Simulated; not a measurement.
Br V, configuration [Ar] 3d10 4s2 4p1.

Calculated with a radial shooting solver on a logarithmic mesh with Libxc functionals: scalar-relativistic Kohn-Sham, exchange-only B88, spin-polarised, spherical densities, point nucleus; open shells are filled with parallel spins first.

Energy parts (eV):
part                   energy
total              -70779.007
kinetic             72355.037
electron-nucleus  -169080.164
Hartree             28379.317
exchange            -2433.197

Orbitals (lengths in bohr, moments of r in powers of bohr):
| orbital | occ. | eigenvalue (eV) | <r> |
|---|---|---|---|
| 1s up | 1 | -13375.57 | 0.04275 |
| 1s down | 1 | -13375.48 | 0.04275 |
| 2s up | 1 | -1786.717 | 0.1895 |
| 2s down | 1 | -1786.669 | 0.1895 |
| 2p up | 3 | -1582.568 | 0.1654 |
| 2p down | 3 | -1582.483 | 0.1654 |
| 3s up | 1 | -290.4633 | 0.5511 |
| 3s down | 1 | -290.3301 | 0.5510 |
| 3p up | 3 | -225.9721 | 0.5634 |
| 3p down | 3 | -225.8164 | 0.5631 |
| 3d up | 5 | -119.1809 | 0.5866 |
| 3d down | 5 | -118.9670 | 0.5849 |
| 4s up | 1 | -67.0935 | 1.510 |
| 4s down | 1 | -65.3805 | 1.506 |
| 4p up | 1 | -52.1372 | 1.695 |
| 4p down | 0 | -50.3717 | 1.699 |

The highest occupied level is 4p up at -52.137 eV. For comparison, the ionisation energy in NIST's Atomic Spectra Database is 59.60 eV (measured). In exact Kohn-Sham theory the highest level is minus the ionisation energy, but local and semilocal functionals leave it too shallow, through self-interaction and a potential that decays too fast; potentials with the right tail come closer. Summed over all electrons, <r^2> = 15.84 bohr^2, which gives a Langevin (diamagnetic) susceptibility term of -12.5 x 10^-6 cm^3/mol. The density falls to 0.001 e/bohr^3 at r = 3.05 bohr. Spin moment in Bohr magnetons: 1.

The calculation behind this needed 0.18 s of wall time on one thread (processor not recorded).
